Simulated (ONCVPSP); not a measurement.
Fr ONCV: all-electron and pseudo phase curves

```json
{
  "Element": "Fr",
  "Generator": "ONCVPSP 4.0.1",
  "Type": "optimised norm-conserving Vanderbilt (ONCV)",
  "Functional": "PBEsol",
  "Relativity": "scalar-relativistic",
  "Frozen core": "[Xe] 4f14 5d10",
  "Valence charge": "9",
  "Reference configuration": "6s2 6p6 7s0.5 (charge +0.5)",
  "Partial waves": "6s+7s: rc 2.95 bohr, ncon 3, nbas 7, qcut 5.1 1/bohr, 3 projectors, debl 2.8 Ha; 6p: rc 3.30 bohr, ncon 3, nbas 6, qcut 4 1/bohr, 2 projectors, debl 2.1 Ha; d scattering state at 0.38 Ha: rc 3.40 bohr, ncon 4, nbas 8, qcut 2.9 1/bohr, 2 projectors, debl 1.3 Ha",
  "Local potential": "polynomial inside 2.65 bohr (lpopt 5, dvloc0 0 Ha)",
  "Core correction": "Teter function, fcfact 3.25, rcfact 1.35"
}
```

In the d channel the program set the typed energies aside and used 0.050, 1.350 Ha.

The phase is arctan(r·R′/R) of the radial function R(r), unwrapped; energies in Ha, scanned from -3 to 5 Ha. A pole is an energy at which the radial function vanishes at the test radius. The pseudo phase is shifted by a multiple of π to meet the all-electron one at the reference energy, and phase errors are pseudo minus all-electron; the curves can meet again beyond the range given. Levels narrower than the energy grid can be missing from the lists of poles. Where the grid stepped over a known ghost or core level, its pole and its step of π were put in at the level’s energy.

**Question.** For each channel, where are the poles, and over which energies does the pseudopotential scatter like the atom?

**Answer.**

```tsv
channel	radius (bohr)	reference energy (Ha)	poles, all-electron	poles, pseudo	unbroken range about the reference energy with phases within 0.05 rad	phase error 1 Ha above the reference energy (rad)
s	3.00	-0.14	-1.03, 1.88	-1.03, 1.88	the whole range	-0.000
p	3.34	-0.54	-0.38, 1.93	-0.38, 1.92, 4.07	below 2.8	-0.033
d	3.45	0.05	-2.21, 0.47, 2.82	0.47, 2.74, 4.93	-2.2 to 3.3	-0.001
```

Phases in the s channel:

| E (Ha) | all-electron | pseudo |
| --- | --- | --- |
| -2.98 | 1.388 | 1.388 |
| -2.54 | 1.361 | 1.361 |
| -2.10 | 1.317 | 1.317 |
| -1.66 | 1.207 | 1.207 |
| -1.22 | -0.853 | -0.853 |
| -0.78 | -1.760 | -1.760 |
| -0.34 | -2.004 | -2.004 |
| 0.10 | -2.852 | -2.852 |
| 0.54 | -4.231 | -4.231 |
| 0.98 | -4.531 | -4.531 |
| 1.42 | -4.642 | -4.643 |
| 1.86 | -4.710 | -4.710 |
| 2.30 | -4.767 | -4.767 |
| 2.74 | -4.837 | -4.837 |
| 3.18 | -4.974 | -4.974 |
| 3.62 | -5.648 | -5.669 |
| 4.06 | -7.406 | -7.424 |
| 4.50 | -7.668 | -7.678 |
| 4.94 | -7.752 | -7.764 |

Time and hardware: the ONCVPSP run behind this took 7.6 s of wall time on one thread (processor not recorded).
